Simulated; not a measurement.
Total energies of C₁₂H₂₄O₁₈Sn₆ (started as a model of: [RSn(O)(O2CR')]6, R = H, R' = Me) from the program at PBE0-D4/def2-SVP, gas phase (1 Eh = 27.2114 eV = 2625.5 kJ/mol). The reference geometry is relaxed at PBE-D4/def2-SVP.

```xyz
60

Sn   -1.096   -0.238   -2.277
O    -2.097    0.220   -0.457
Sn   -1.653    1.570    1.127
O     0.453    1.843    1.016
Sn    1.853    1.642   -0.572
O     0.937    0.282   -1.928
O    -0.453   -1.842   -1.017
Sn   -1.853   -1.641    0.571
O    -0.937   -0.281    1.927
Sn    1.096    0.239    2.277
O     2.097   -0.219    0.456
Sn    1.653   -1.569   -1.127
O    -2.873   -1.439   -2.772
O    -3.318   -2.518   -0.818
C    -3.530   -2.251   -2.045
C    -4.705   -2.948   -2.697
O    -0.347   -1.389   -3.997
O     1.503   -2.414   -3.154
C     0.660   -2.165   -4.076
C     0.898   -2.837   -5.410
O    -3.641    1.053    1.920
O    -3.731   -1.204    1.635
C    -4.198   -0.087    2.030
C    -5.539   -0.121    2.730
O    -1.503    2.414    3.155
O     0.347    1.389    3.997
C    -0.660    2.164    4.076
C    -0.900    2.833    5.412
O     3.318    2.518    0.818
O     2.873    1.439    2.772
C     3.531    2.251    2.044
C     4.706    2.946    2.696
O     3.730    1.205   -1.636
O     3.641   -1.051   -1.921
C     4.198    0.088   -2.030
C     5.539    0.123   -2.729
H    -1.601    1.076   -3.265
H    -4.530   -3.069   -3.781
H    -4.897   -3.921   -2.210
H    -5.605   -2.312   -2.563
H     1.604   -2.211   -5.995
H     1.367   -3.827   -5.264
H    -0.046   -2.920   -5.979
H    -2.212    3.052    0.459
H    -6.138   -0.981    2.380
H    -5.361   -0.244    3.818
H    -6.078    0.831    2.578
H    -1.600    2.202    5.998
H     0.045    2.922    5.978
H    -1.376    3.820    5.268
H     1.625    3.129   -1.404
H     4.532    3.069    3.780
H     5.605    2.310    2.562
H     4.901    3.919    2.208
H     6.142    0.977   -2.370
H     6.074   -0.834   -2.589
H     5.362    0.259   -3.817
H    -1.625   -3.127    1.404
H     1.601   -1.075    3.264
H     2.212   -3.051   -0.459
```

```
                 state   geometry  energy (Eh)
      charge 0 singlet  reference  -3108.95007
      charge 1 doublet  reference  -3108.61551
     charge -1 doublet  reference  -3108.96025
free Sn atom (triplet)          –   -214.25429
 free O atom (triplet)          –    -74.92490
 free C atom (triplet)          –    -37.76066
 free H atom (doublet)          –     -0.50029
```

In the def2 sets Sn takes a core potential; there is no spin–orbit coupling. Single mean-field runs in def2-SVP are fitted with def2-universal-jkfit.

Problem. Work out the vertical ionisation energy to the doublet.

Solution. E(charge 1 doublet) − E(charge 0 singlet) = -3108.61551 − (-3108.95007) = 0.33456 Eh = 9.10 eV. For comparison, −ε of the highest occupied level is 7.92 eV at this level, 1.18 eV less.

Problem. Work out the vertical electron affinity, to the doublet.

Solution. E(charge 0 singlet) − E(charge -1 doublet) = -3108.95007 − (-3108.96025) = 0.01018 Eh = 0.28 eV. The basis lacks diffuse functions, which makes affinities too small.

Problem. Give the fundamental gap IE − EA, the Mulliken electronegativity (IE + EA)/2 and the hardness (IE − EA)/2.

Solution. From the values in Eh: IE − EA = 0.33456 − 0.01018 = 0.32438 Eh = 8.83 eV; (IE + EA)/2 = 4.69 eV; (IE − EA)/2 = 4.41 eV. The HOMO–LUMO gap of the same run is 6.58 eV, 2.25 eV smaller than the fundamental gap.

Problem. What is the binding energy per atom against free atoms?

Solution. Atoms: 6 × (-214.25429) + 18 × (-74.92490) + 12 × (-37.76066) + 24 × (-0.50029) = -3099.30882 Eh. Binding: -3099.30882 − (-3108.95007) = 9.64125 Eh = 262.35 eV, or 4.37 eV for each of 60 atoms (no zero-point energy, no counterpoise term).

At PBE0-D4/def2-SVP the highest occupied level of the charge -1 doublet lies above zero (up to 0.89 eV). By energy differences its removal costs 0.28 eV (vertical, to the charge 0 singlet, at PBE0-D4/def2-SVP); self-interaction error and the lack of diffuse functions both raise the level.

Time and hardware: 3 timed runs behind this (PBE0-D4/def2-SVP single point; inputs of 60 atoms) needed 8.1 to 26 s of wall time each, on one NVIDIA H100 GPU, with 4 threads of AMD EPYC 7R13. Launch command: `dft run in.yaml --threads 4 --pin off --events-out ev --progress --plain --max-ram 46080MiB --backend cuda --devices 0, --max-vram 37GiB`. The hosts and some GPUs were shared, so the times are rough. The program was a development build.
